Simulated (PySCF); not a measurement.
# Polarisability of trans-[Co(en)2Cl2]+

Compound: trans-[Co(en)2Cl2]+, C₄H₁₆Cl₂CoN₄ (charge +1 and singlet state).
Geometry (PBE0-D3(BJ)/def2-SVP, Å), atoms numbered from 1 in this order:
```xyz
27
C4H16Cl2CoN4 angstrom
Cl     1.673    2.536   -1.854
Co     1.679    0.967   -0.276
Cl     1.686   -0.600    1.301
N      3.241    1.808    0.559
C      4.433    1.499   -0.250
C      4.300    0.064   -0.706
N      2.970   -0.070   -1.326
N      0.116    0.115   -1.098
C     -1.077    0.924   -0.793
C     -0.940    1.392    0.637
N      0.388    2.019    0.760
H      3.323    1.400    1.495
H      3.134    2.820    0.650
H      5.364    1.660    0.314
H      4.427    2.180   -1.114
H      4.329   -0.619    0.156
H      5.106   -0.217   -1.401
H      2.714   -1.056   -1.395
H      2.966    0.338   -2.266
H      0.042   -0.812   -0.669
H      0.216    0.003   -2.108
H     -1.075    1.782   -1.482
H     -2.008    0.357   -0.948
H     -0.962    0.535    1.327
H     -1.748    2.085    0.917
H      0.648    2.099    1.744
H      0.386    2.955    0.343
```

Level: CAM-B3LYP/def2-SVPD (PySCF), static field, nuclei fixed, core orbitals frozen in the response. The polarisability tensor in these axes (au):

```
x   146.61  -2.26  -2.33
y    -2.26 127.04 -11.89
z    -2.33 -11.89 127.16
```

Task: Diagonalise the tensor; give its mean and Δα, where Δα² is half the sum of the squared differences of the eigenvalues.

Result: Principal values 114.87, 138.99 and 146.94 au; mean 133.60 au = 19.80 Å³ = 22.03 × 10⁻⁴⁰ C²·m²/J; Δα = 28.93 au (22 % of the mean).

Task: What depolarisation ratio follows for Rayleigh scattering of linearly polarised light, taking the static tensor?

Result: ρ = 3Δα²/(45ᾱ² + 4Δα²) = 2510.0/(803214 + 3346.7) = 0.00311.

Task: Directions of the eigenvectors, and the extent of the frame along each?

Result: Largest value along (0.99, -0.07, -0.08), where the nuclei span 7.15 Å; middle along (0.01, -0.71, 0.71), 4.45 Å; least along (0.10, 0.71, 0.70), 4.23 Å. The response follows the extents in order.

Task: Traceless (Buckingham) quadrupole moment about the centre of nuclear charge: eigenvalues?

Result: -41.44, 12.19, 29.25 D·Å. The values depend on the origin, since the species is charged. The electronic extent ⟨r²⟩ about the same centre is 2344 bohr², a root-mean-square distance of 2.26 Å for the 128 electrons.

Geometry: PBE0-D3(BJ)/def2-SVP; no solvent, vibrations or thermal averaging.

The TDDFT CAM-B3LYP/def2-SVPD run behind this (27 atoms in its input) needed 3.5 min of wall time on 2 threads of Intel Xeon Platinum 8259CL, with a peak memory of 3.4 GiB. The host was shared with other jobs, which can slow a run.
